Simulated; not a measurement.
Results of a calculation; reference values are marked as such.
Question: The table gives one normalised radial function P(r) = r R(r) of Cm0.5+ in [Rn] 5f7 6d1 7s1.5 (r in bohr). Code: a radial shooting solver on a logarithmic mesh with Libxc functionals. Model: scalar-relativistic Kohn-Sham, PBE, spin-unpolarised, spherical densities, point nucleus.

r,P
0.003027,0.0006
0.004168,0.0014
0.005695,0.0032
0.007842,0.0073
0.0108,0.0163
0.01487,0.0353
0.02032,0.0723
0.02798,0.1416
0.03853,0.2540
0.05307,0.3999
0.07308,0.5146
0.09984,0.4640
0.1375,0.1136
0.1893,-0.4446
0.2607,-0.7388
0.3562,-0.3124
0.4906,0.6488
0.6756,1.2824
0.9303,1.1012
1.281,0.5390
1.75,0.1584
2.41,0.0241
3.319,0.0017
4.571,0.0000
6.245,0.0000
8.6,0.0000
11.84,0.0000

Which n and l does it have? It may be an empty orbital.

Answer: n = 5, l = 2: the number of nodes gives n - l - 1 = 2, the rise at small r (about r^(l+1), flatter next to the nucleus through relativity) gives l, and the extent must fit the shell. The curve is that of 5d. 5d: eigenvalue -124.10 eV, 2 radial nodes at r = 0.147, 0.398 bohr, <r> = 0.804 bohr, 90 % of the charge inside 1.17 bohr.

The calculation behind this took 0.3 s of wall time on one thread (processor not recorded).
